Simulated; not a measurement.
Reactions of `O[SiH](O)N[SiH2]F`.

Program: an electronic-structure code. Geometries: PBE0-D4/def2-TZVP. ΔE: electronic, gas phase. CBS: MP2 limit from def2 TZ/QZ plus the TZ coupled-cluster correction, frozen cores. This one scheme is used for every species. Elements past krypton have def2 core potentials. For I, Te outer-core shells are correlated without core-valence functions, which leaves a few kJ/mol of doubt a bond. Each species was taken in one conformer, which may not be the lowest.

```tsv
reaction	MP2/CBS(def2) (kcal/mol)	CCSD(T)/CBS(def2) (kcal/mol)
`O[SiH](O)N[SiH2]F` + `CC[SiH3]` → `CC([SiH3])[SiH2]F` + `N[SiH](O)O`	17.2	17.3
`O[SiH](O)N[SiH2]F` + `Cl[SiH](Cl)I` → `O[SiH](O)N[SiH2]Cl` + `F[SiH](Cl)I`	0.3	-0.2
`O[SiH](O)N[SiH2]F` + `C=C(C)C` → `C=C(C)[SiH2]F` + `CN[SiH](O)O`	32.7	31.6
`O[SiH](O)N[SiH2]F` + `O[SiH](Cl)[SiH](Cl)Cl` → `F[SiH2][SiH](Cl)Cl` + `O[SiH](O)N[SiH](O)Cl`	-0.3	-0.8
`O[SiH](O)N[SiH2]F` + `Cl[SiH](Cl)I` → `F[SiH2]I` + `O[SiH](O)N[SiH](Cl)Cl`	-0.1	-0.5
`O[SiH](O)N[SiH2]F` + `O[SiH](O)C[SiH](O)Cl` → `O[SiH](O)C[SiH2]F` + `O[SiH](O)N[SiH](O)Cl`	3.0	2.7
`O[SiH](O)N[SiH2]F` + `C=C(O)O` → `O[SiH2]N[SiH](O)O` + `C=C(O)F`	14.7	13.9
`O[SiH](O)N[SiH2]F` + `C=C[SiH2][SiH](F)F` → `C=C[SiH2][SiH](O)O` + `F[SiH2]N[SiH](F)F`	-0.4	-0.4
`O[SiH](O)N[SiH2]F` + H₂Te → `F[SiH2][TeH]` + `N[SiH](O)O`	3.2	4.5
`O[SiH](O)N[SiH2]F` + PH₃ → `F[SiH2]P` + `N[SiH](O)O`	15.3	15.0
```

Largest T1 diagnostic: 0.013, for PH₃.

Wall-clock times of runs on species here: PBE0-D4/def2-TZVP vibrational analysis (15 runs), 1.5 s to 2.6 min each. They ran on 2 to 4 threads of various AMD EPYC, Arm Neoverse and Intel Xeon processors (where recorded), plus one NVIDIA H100 GPU for one of the runs. Some shared hosts and GPUs; development build.
